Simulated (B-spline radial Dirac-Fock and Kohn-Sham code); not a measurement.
## Core and valence levels of At⁸¹⁺

System: astatine as At⁸¹⁺, configuration 1s2 2s2; nuclear rms radius 5.5391 fm (A = 210).

Input file task.json (cfg lists n, l and occupation; rrms is the nuclear radius in fm):

```json
{"items": [{
  "Z": 85,
  "q": 81,
  "cfg": [[1, 0, 2], [2, 0, 2]],
  "A": 210,
  "rrms": 5.5391,
  "do": ["binding"]
}]}
```

Command: `python xray_run.py task.json out`

Model: Dirac-Fock (average of configuration) total-energy differences with a finite nucleus, the Breit interaction including its frequency dependence, and self-energy and vacuum-polarisation corrections. Program: a radial finite-basis atomic code. No correlation. Energies are counted from the vacuum level.

All terms are in eV, carry their sign (relaxation lowers the binding energy) and add up to the binding energy; ⟨r⟩ is the mean radius of the orbital in the initial state.

```csv
subshell,−ε (Koopmans),relaxation,Breit,self-energy,vacuum polarisation,binding energy,⟨r⟩ (bohr)
K (1s),107275.3,-6.66,-276.85,-252.91,56.50,106795.4,0.015
L1 (2s),26794.9,-0.40,-31.70,-42.93,9.06,26728.9,0.061
```

For the deepest level, K (1s), the Breit terms make up -0.259 % of the binding energy, QED -0.184 % and orbital relaxation -0.006 %.

Going to the tabulated ground configuration of the next ion removes an electron from L1 (2s), computed at 26728.9 eV. NIST lists 26730 ± 160 eV as the ionisation energy of this species (theoretical), +1.11 eV from the computed value, within the stated uncertainty.
